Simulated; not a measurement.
Consider the substitution at a C–S bond: `[SiH3][SiH2]CS` + H–F → `FC[SiH2][SiH3]` + H₂S.

Calculated with an electronic-structure code (gas phase, PBE0-D4/def2-TZVP geometries, no zero-point term in ΔE). CCSD(T)/CBS adds triple-zeta CCSD(T) − MP2 to the extrapolated MP2 energy (def2 sets, frozen cores). This one scheme is used for every species. Functionals use def2-TZVPP. B3LYP here is the variant with VWN-RPA as its local correlation; programs differ in this. Each species was taken in one conformer, which may not be the lowest.

`[SiH3][SiH2]CS`:

```xyz
12

Si   -1.754   -0.489   -1.160
Si    0.460   -0.348   -0.402
C     0.558    0.483    1.285
S     2.268    0.657    1.863
H    -1.813   -1.143   -2.495
H    -2.577   -1.282   -0.206
H    -2.350    0.871   -1.272
H     1.060   -1.706   -0.313
H     1.263    0.457   -1.366
H     0.048    1.449    1.296
H     0.066   -0.151    2.027
H     2.771    1.203    0.743
```

H–F:

Z-matrix (Å, degrees):
```
F
H 1 0.920
```

`FC[SiH2][SiH3]`:

Z-matrix (Å, degrees):
```
C
Si 1 1.902
F 1 1.391 2 110.2
H 1 1.095 2 110.9 3 -119.8
H 1 1.095 2 111.5 3 120.0
Si 2 2.339 1 110.4 3 53.7
H 2 1.491 1 107.0 3 174.2
H 2 1.488 1 109.6 3 -68.4
H 6 1.486 2 110.7 1 -65.6
H 6 1.488 2 110.0 1 174.1
H 6 1.488 2 109.7 1 54.7
```

H₂S:

```xyz
3

S    -0.566   -0.172   -0.184
H    -0.009    1.007    0.130
H     0.575   -0.835    0.054
```

Task: Is it downhill or uphill in electronic energy at CCSD(T)/CBS, and by how much? (Estimate.)

Result: Computed: Uphill: ΔE = +0.64 eV.

Task: What do these levels give: PBE0-D4, B3LYP-D4, ωB97X-V, r2SCAN, MP2/def2-QZVPP, CCSD/CBS(def2)? (Best estimate.)

Result: The calculation gave: PBE0-D4 0.57, B3LYP-D4 0.47, ωB97X-V 0.46, r2SCAN 0.49, MP2/def2-QZVPP 0.76, CCSD/CBS(def2) 0.60 eV.

Largest T1 diagnostic among the species: 0.012.

The D4 term adds +0.09 eV with B3LYP and +0.05 eV with PBE0; it sums over pairs of atoms, weighted by their polarisabilities, and B3LYP, whose exchange is more repulsive, gets the larger term. In def2-TZVPP, CCSD(T) changes the Hartree–Fock value by +0.25 eV (the triples alone add +0.04 eV) and MP2 changes it by +0.39 eV.

Wall-clock times of runs on species here (2 to 12 atoms): PBE0-D4/def2-TZVPP single point (4 runs), 0.15 to 2 s each on 2 to 4 threads; B3LYP-D4/def2-TZVPP single point (4 runs), 0.25 to 3.3 s each on 2 to 4 threads; wB97X-V/def2-TZVPP single point (4 runs), 0.4 to 6 s each on 2 to 4 threads; CCSD(T)/def2-QZVPP single point (2 runs), 0.75 to 8 s each on 2 threads; MP2/def2-QZVPP single point (2 runs), 14 to 15 s each on 4 threads; CCSD(T)/def2-TZVPP single point (4 runs), 0.25 to 74 s each on 2 to 4 threads. They ran on Arm Neoverse V2 or Intel Xeon Platinum 8581C (where recorded). Some hosts were shared, and the program was a development build.
